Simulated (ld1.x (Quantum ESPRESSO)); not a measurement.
# LDA (PZ) RRKJ dataset for lithium, scalar-relativistic all-electron reference.

| Property | Result |
| --- | --- |
| Element | lithium (Li) |
| Generator | ld1.x (Quantum ESPRESSO) 7.5 |
| Type | norm-conserving RRKJ (Kleinman–Bylander form) |
| Functional | LDA (PZ) |
| Relativity | scalar-relativistic |
| Frozen core | [He] |
| Valence charge | 1 |
| Reference configuration | 2s0.5 2p0 (charge +0.5) |
| Partial waves | 2s (bound): rc 1.90 bohr; 2p (bound, empty): rc 4.20 bohr |
| Local potential | all-electron potential smoothed inside 1.60 bohr (lloc = -2) |
| Core correction | Bessel-smoothed model core inside 1.65 bohr |

**Question.** Does the generator finish with these settings?

**Answer.** No. ld1.x (Quantum ESPRESSO) 7.5 stopped with "compute_chi: n is too large": the Bessel-function wave could not be built (negative determinant in compute_phi), and the routine for χ then failed on it.

The run behind this lasted 0.03 s of wall time on one thread (processor not recorded).
